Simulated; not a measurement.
Calculated with an electronic-structure code (gas phase, PBE0-D4/def2-TZVP geometries, no zero-point term in ΔE). CCSD(T)/CBS is the MP2 limit (def2-TZVPP, def2-QZVPP) plus CCSD(T) − MP2 in def2-TZVPP, frozen cores. This one scheme is used for every species. Functionals use def2-TZVPP. B3LYP here is the variant with VWN-RPA as its local correlation; programs differ in this. One conformer a species, not always the lowest.

`OB(F)F` + CH₃OH → `COB(F)F` + H₂O  (ligand exchange at a B–O bond)

`OB(F)F`:

Z-matrix (Å, degrees):
```
B
O 1 1.345
F 1 1.327 2 122.2
F 1 1.317 2 119.5 3 -180.0
H 2 0.960 1 113.5 3 -0.0
```

CH₃OH:

Z-matrix (Å, degrees):
```
C
O 1 1.409
H 1 1.097 2 112.4
H 1 1.090 2 107.0 3 -118.5
H 1 1.097 2 112.4 3 123.0
H 2 0.959 1 108.5 3 -61.6
```

`COB(F)F`:

Z-matrix (Å, degrees):
```
C
O 1 1.417
H 1 1.091 2 111.8
H 1 1.091 2 108.6 3 120.8
H 1 1.091 2 108.6 3 -120.8
B 2 1.338 1 122.7 3 0.0
F 6 1.328 2 123.0 1 -0.0
F 6 1.321 2 119.2 1 180.0
```

H₂O:

```xyz
3

O     0.106    0.345   -0.146
H    -0.319   -0.381   -0.609
H     0.213    0.036    0.756
```

| level | ΔE (kJ/mol) |
| --- | --- |
| PBE-D4 | -2.2 |
| BHLYP-D4 | -4.0 |
| ωB97X-V | -2.9 |
| revPBE | 2.0 |
| B3LYP | -0.7 |
| CAM-B3LYP | -2.1 |
| CCSD(T)/def2-TZVPP | -3.9 |
| SCS-MP2/def2-QZVPP | -4.7 |

What does CCSD(T)/CBS give? (An estimate is asked.)

Computed: -6.2 kJ/mol. The listed levels differ from it by 4.0, 2.2, 3.3, 8.2, 5.5, 4.1, 2.3, 1.5 kJ/mol.

Largest T1 diagnostic among the species: 0.012.

At CCSD(T), def2-SVP lies +7.7 kJ/mol from the extrapolated value and def2-TZVPP +2.3 kJ/mol. The D4 term adds −3.2 kJ/mol with B3LYP and −1.8 kJ/mol with PBE0; it sums over pairs of atoms, weighted by their polarisabilities, and B3LYP, whose exchange is more repulsive, gets the larger term. In def2-TZVPP, CCSD(T) changes the Hartree–Fock value by −4.3 kJ/mol (the triples alone add −0.7 kJ/mol) and MP2 changes it by −4.7 kJ/mol.

CCSD(T)/CBS has its own doubt, a few kJ/mol and more with outer-core shells, so smaller differences from it don't rank the levels.

Wall-clock times of runs on species here (3 to 8 atoms): CCSD(T)/def2-SVP single point (4 runs), 0.15 to 4.2 s each; BHLYP-D4/def2-TZVPP single point (4 runs), 0.25 to 2.7 s each; wB97X-V/def2-TZVPP single point (4 runs), 0.5 to 8 s each; PBE0-D4/def2-TZVP relaxation (4 runs), 0.8 to 45 s each; PBE0-D4/def2-TZVP vibrational analysis (4 runs), 0.8 s to 1.9 min each; CCSD(T)/def2-QZVPP single point (3 runs), 1.4 to 87 s each. They ran on 2 to 4 threads of Intel Xeon Platinum 8259CL (where recorded). Some hosts were shared, and the program was a development build.
